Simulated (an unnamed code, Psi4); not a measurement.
Input for Psi4:
```
memory 2 GB

molecule mol {
1 1
C    -0.000000   -0.000000   -0.593373
N     0.000000    0.000000    0.508605
}

set {
  basis 6-311g**
  reference rks
  scf_type pk
  puream true
  d_convergence 1e-8
  dft_radial_points 99
  dft_spherical_points 590
}

energy('cam-b3lyp')
print_variables()
```

### Question
Convert this to an input for the unnamed code.

### Answer
This is not unique; one that fits is 
Unnamed-code input:
```yaml
crystal:
  periodic: [false, false, false]
  atoms:
    - {symbol: C, position_ang: [-0.00000000, -0.00000000, -0.59337256]}
    - {symbol: N, position_ang: [0.00000000, 0.00000000, 0.50860505]}
basis:
  gaussian:
    orbitals: 6-311G__.json
hamiltonian:
  xc: cam_b3lyp
total_charge: 1
accuracy: high
```
The basis file holds 6-311G** in the JSON format of the Basis Set Exchange.

Both were run: Psi4 gave -92.112202 Eh and the unnamed code -92.112202 Eh, 0.000 mEh apart.
